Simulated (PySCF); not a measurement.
**Radial density of Po⁴⁷⁺ (polonium, charge +47)**

UHF, [Kr] 4d1, 2D determinant. All numbers are calculated (PySCF 2.14, the spin-free X2C one-electron Hamiltonian (Gaussian nucleus), in an uncontracted even-tempered set (18 s from 5.6 bohr⁻², ratio 2.5; 14 p from 7.3 bohr⁻², ratio 2.5; 8 d from 7.3 bohr⁻², ratio 2.5; 4 f from 30 bohr⁻², ratio 2.7; 3 g from 45 bohr⁻², ratio 2.7)).

```csv
r (bohr),4πr²ρ (e/bohr),4πr²(ρα − ρβ)
0.0144,112.0,0.0026
0.0242,110.0,0.0310
0.0407,155.3,0.2518
0.0684,130.2,1.1140
0.115,136.2,1.3812
0.194,87.00,0.1011
0.326,42.39,3.8861
0.548,6.703,0.7386
0.921,0.01744,0.0032
```

Densities and radii are taken from the X2C orbitals without a picture-change correction, which distorts them close to the nucleus.

Spin-orbit coupling, absent here, splits the open shell strongly.
